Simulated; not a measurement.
`N[SiH2]C(O)O` + `CCO` → `CCO[SiH2]N` + `OCO`  (ligand exchange at the Si–C bond)

Isolated molecules relaxed with PBE0-D4/def2-TZVP; ΔE leaves out vibrations. CCSD(T)/CBS adds triple-zeta CCSD(T) − MP2 to the extrapolated MP2 energy (def2 sets, frozen cores). This one scheme is used for every species. DFT in def2-TZVPP. B3LYP here is the variant with VWN-RPA as its local correlation; programs differ in this. Each species was taken in one conformer, which may not be the lowest.

```csv
level,ΔE (kJ/mol),difference from CCSD(T)/CBS
r2SCAN-D4,-125.9,3.3
PBE0-D4,-120.2,9.0
B3LYP-D4,-128.5,0.7
PBE,-114.1,15.1
r2SCAN,-126.0,3.2
B3LYP,-131.1,-1.9
SCS-MP2/def2-TZVPP,-136.0,-6.8
CCSD(T)/def2-TZVPP,-129.3,-0.1
HF/def2-QZVPP,-155.5,-26.3
CCSD/CBS(def2),-132.7,-3.5
CCSD(T)/CBS,-129.2,0
```

Largest T1 diagnostic among the species: 0.012.

In def2-TZVPP, CCSD(T) changes the Hartree–Fock value by +24.3 kJ/mol (the triples alone add +3.5 kJ/mol) and MP2 changes it by +20.7 kJ/mol. From PBE to PBE0 (25 % exact exchange), in def2-TZVPP and without D4, ΔE moves by −7.3 kJ/mol.

CCSD(T)/CBS has its own doubt, a few kJ/mol and more with outer-core shells, so smaller differences from it don't rank the levels.

Wall-clock times of runs on species here (7 to 14 atoms): PBE0-D4/def2-TZVPP single point (4 runs), 1 to 4 s each; CCSD(T)/def2-TZVPP single point (4 runs), 12 s to 6.5 min each. They ran on 2 to 4 threads of various AMD EPYC and Arm Neoverse processors (where recorded). Some hosts were shared with other jobs. The program was a development build.
